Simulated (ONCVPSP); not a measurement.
**PBEsol ONCV dataset for Ag (Z = 47), scalar-relativistic all-electron reference.**

ONCVPSP 4.0.1 was run on this input:

```
# ATOM AND REFERENCE CONFIGURATION
# atsym  z   nc   nv     iexc    psfile
  Ag 47.00    7    4  -116133      upf
#
#   n    l    f
    1    0    2.00
    2    0    2.00
    2    1    6.00
    3    0    2.00
    3    1    6.00
    3    2   10.00
    4    0    2.00
    4    1    6.00
    4    2   10.00
    5    0    0.75
    5    1    0.25
#
# PSEUDOPOTENTIAL AND OPTIMIZATION
# lmax
    2
#
#   l,   rc,      ep,       ncon, nbas, qcut
    0    2.30    0.00    4    7    3.50
    1    1.45    0.00    4    8   11.10
    2    1.15    0.00    4    8    9.20
#
# LOCAL POTENTIAL
# lloc, lpopt,  rc(5),   dvloc0
    4    5    0.80    0.00
#
# VANDERBILT-KLEINMAN-BYLANDER PROJECTORs
# l, nproj, debl
    0    1    3.70
    1    2    3.30
    2    2    1.30
#
# MODEL CORE CHARGE
# icmod, fcfact, rcfact
    2    0.70    0.95
#
# LOG DERIVATIVE ANALYSIS
# epsh1, epsh2, depsh
   -4.00    5.00    0.02
#
# OUTPUT GRID
# rlmax, drl
    6.00    0.01
#
# TEST CONFIGURATIONS
# ncnf
    4
# nvcnf
#   n    l    f
    4
    4    1    6.00
    4    2   10.00
    5    0    1.00
    5    1    0.00
#
    4
    4    1    6.00
    4    2   10.00
    5    0    0.00
    5    1    0.00
#
    4
    4    1    6.00
    4    2    9.00
    5    0    0.00
    5    1    0.00
#
    4
    4    1    6.00
    4    2    9.00
    5    0    2.00
    5    1    0.00
#
```

Command:

```bash
oncvpsp.x < Ag.dat > Ag.out
```

The program printed (shortened: citation, most of the input echo, consistency checks and plot data are left out):

```
ONCVPSP  (Optimized Norm-Conservinng Vanderbilt PSeudopotential)
scalar-relativistic version 4.0.1

#   n    l    f        energy (Ha)
    1    0    2.00    -9.3037754E+02
    2    0    2.00    -1.3701041E+02
    2    1    6.00    -1.2291878E+02
    3    0    2.00    -2.5125040E+01
    3    1    6.00    -2.0497487E+01
    3    2   10.00    -1.3194499E+01
    4    0    2.00    -3.5108841E+00
    4    1    6.00    -2.1713622E+00
    4    2   10.00    -2.9452310E-01
    5    0    0.75    -1.7693870E-01
    5    1    0.25    -3.5774254E-02

Reference configufation results
  iterations    33
  all-electron total energy (Ha)   -5.31346874D+03

Begin loop to  construct optimized pseudo wave functions
and semi-local pseudopoentials for all angular momenta

Calculating optimized projector #   1

 for l=   0

    Fraction of norm inside rc  0.274395
    Optimizing pswf for qcut=   3.50 a_B^-1,  ecut=   6.14 Ha
    Residual kinetic energy error=  4.16D-05 Ha
 ERROR pspot:  first pseudo wave function has node,          program will stop
 ERROR pspot: try changing psp parameters for this l
```

The run stopped because the optimised pseudo-wave of the first projector has a node, so the radial equation cannot be inverted for a potential.

The run took about 0.38 s on one core of a shared server CPU.
